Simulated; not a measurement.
Born–Oppenheimer molecular dynamics of ClH6MgNO (10 atoms, charge 0, multiplicity 1). It starts at the highest image of a converged band. Of that band: A structure lower than the last end lies on the path between it and the top, so the climb from that side starts below the end, which may itself be a saddle point or a shallow side well. A vibrational analysis at the climbing image gives one clearly imaginary mode, 320i cm⁻¹: a first-order saddle point.

All numbers below come from RKS r2SCAN-D4/STO-3G.

- ensemble: NVE (velocity Verlet)
- time step: 0.5 fs
- steps asked: 200
- starting velocities drawn for: 100 K
- seed: 10086

Frames 0.5 fs apart, positions in Å.

Velocities at 5 fs (Å/ps):

```
Mg -2.00 -1.17 2.98
H -3.33 -4.55 0.85
Cl 1.68 0.50 -0.49
H -5.52 0.49 -3.22
N -3.19 1.89 0.54
H -2.51 4.67 0.74
O 2.50 -1.02 -3.54
H 13.46 -4.50 2.93
H -1.16 0.86 -7.13
H -7.09 3.43 -0.26
```

```xyz
10
Properties=species:S:1:pos:R:3 time_fs=5 energy_less_start_eV=0.031 T=71
Mg -0.938 0.145 -0.618
H -0.930 1.749 -0.249
Cl -1.031 -0.870 -2.502
H 0.626 -0.370 0.682
N -0.295 -0.977 0.844
H 0.357 1.526 0.001
O 1.202 0.861 0.106
H -0.534 -0.944 1.861
H -0.024 -1.970 0.639
H 1.600 0.856 -0.824
10
Properties=species:S:1:pos:R:3 time_fs=5.5 energy_less_start_eV=0.034 T=67
Mg -0.939 0.145 -0.616
H -0.932 1.746 -0.248
Cl -1.030 -0.870 -2.502
H 0.623 -0.369 0.681
N -0.297 -0.976 0.844
H 0.356 1.528 0.001
O 1.203 0.861 0.104
H -0.528 -0.946 1.863
H -0.025 -1.969 0.635
H 1.597 0.858 -0.824
10
Properties=species:S:1:pos:R:3 time_fs=6 energy_less_start_eV=0.038 T=64
Mg -0.940 0.144 -0.615
H -0.933 1.743 -0.248
Cl -1.029 -0.869 -2.502
H 0.620 -0.368 0.680
N -0.298 -0.975 0.844
H 0.354 1.531 0.001
O 1.204 0.860 0.102
H -0.521 -0.948 1.864
H -0.026 -1.969 0.632
H 1.594 0.860 -0.825
10
Properties=species:S:1:pos:R:3 time_fs=6.5 energy_less_start_eV=0.041 T=61
Mg -0.941 0.144 -0.614
H -0.933 1.740 -0.247
Cl -1.028 -0.869 -2.502
H 0.617 -0.366 0.680
N -0.299 -0.974 0.845
H 0.352 1.532 0.001
O 1.205 0.860 0.101
H -0.515 -0.950 1.866
H -0.028 -1.968 0.629
H 1.591 0.861 -0.828
10
Properties=species:S:1:pos:R:3 time_fs=7 energy_less_start_eV=0.043 T=59
Mg -0.942 0.143 -0.612
H -0.934 1.737 -0.246
Cl -1.027 -0.869 -2.503
H 0.615 -0.364 0.680
N -0.301 -0.974 0.845
H 0.351 1.534 0.001
O 1.206 0.859 0.099
H -0.509 -0.953 1.867
H -0.031 -1.967 0.627
H 1.589 0.863 -0.832
10
Properties=species:S:1:pos:R:3 time_fs=7.5 energy_less_start_eV=0.044 T=58
Mg -0.943 0.143 -0.611
H -0.934 1.733 -0.245
Cl -1.026 -0.869 -2.503
H 0.612 -0.361 0.680
N -0.302 -0.973 0.845
H 0.350 1.534 0.000
O 1.207 0.859 0.098
H -0.504 -0.955 1.869
H -0.034 -1.965 0.625
H 1.588 0.865 -0.837
10
Properties=species:S:1:pos:R:3 time_fs=8 energy_less_start_eV=0.045 T=57
Mg -0.944 0.143 -0.610
H -0.934 1.730 -0.244
Cl -1.026 -0.868 -2.503
H 0.609 -0.358 0.680
N -0.303 -0.973 0.845
H 0.350 1.534 -0.001
O 1.208 0.858 0.096
H -0.500 -0.957 1.871
H -0.038 -1.964 0.623
H 1.587 0.867 -0.842
10
Properties=species:S:1:pos:R:3 time_fs=8.5 energy_less_start_eV=0.046 T=55
Mg -0.945 0.142 -0.609
H -0.933 1.727 -0.243
Cl -1.025 -0.868 -2.503
H 0.607 -0.355 0.681
N -0.304 -0.973 0.846
H 0.350 1.532 -0.002
O 1.209 0.858 0.095
H -0.495 -0.959 1.873
H -0.042 -1.962 0.622
H 1.586 0.868 -0.849
10
Properties=species:S:1:pos:R:3 time_fs=9 energy_less_start_eV=0.048 T=54
Mg -0.947 0.142 -0.607
H -0.932 1.724 -0.241
Cl -1.024 -0.868 -2.503
H 0.606 -0.351 0.681
N -0.304 -0.973 0.846
H 0.350 1.530 -0.003
O 1.210 0.858 0.093
H -0.492 -0.961 1.874
H -0.047 -1.960 0.620
H 1.585 0.870 -0.855
10
Properties=species:S:1:pos:R:3 time_fs=9.5 energy_less_start_eV=0.051 T=51
Mg -0.948 0.142 -0.606
H -0.931 1.721 -0.239
Cl -1.023 -0.867 -2.503
H 0.604 -0.347 0.682
N -0.305 -0.972 0.846
H 0.351 1.528 -0.004
O 1.210 0.857 0.092
H -0.489 -0.963 1.876
H -0.051 -1.959 0.619
H 1.585 0.871 -0.861
10
Properties=species:S:1:pos:R:3 time_fs=10 energy_less_start_eV=0.053 T=49
Mg -0.949 0.141 -0.605
H -0.929 1.719 -0.237
Cl -1.022 -0.867 -2.503
H 0.603 -0.344 0.682
N -0.306 -0.972 0.847
H 0.352 1.524 -0.004
O 1.211 0.857 0.090
H -0.487 -0.965 1.878
H -0.056 -1.958 0.617
H 1.584 0.872 -0.867
10
Properties=species:S:1:pos:R:3 time_fs=10.5 energy_less_start_eV=0.055 T=47
Mg -0.950 0.141 -0.604
H -0.927 1.717 -0.235
Cl -1.021 -0.867 -2.504
H 0.603 -0.340 0.683
N -0.306 -0.972 0.847
H 0.353 1.520 -0.006
O 1.211 0.857 0.089
H -0.485 -0.966 1.879
H -0.060 -1.958 0.616
H 1.583 0.872 -0.871
```

Of the whole run (100 fs, mean temperature of the second half 85 K): The conserved energy stayed within 0.029 meV per atom of its start (net change 0.012 meV per atom), so the integration is sound. A run of 0.1 ps of so small a system gives no equilibrium averages. The orbitals stay closed-shell, which can raise the energy where a bond breaks towards radicals; this wasn't checked here. Limits of this set-up: minimal basis.

The run took 10 min on 1 thread of Intel(R) Xeon(R) Processor @ 2.70GHz (shared host), peak memory 0.13 GiB.
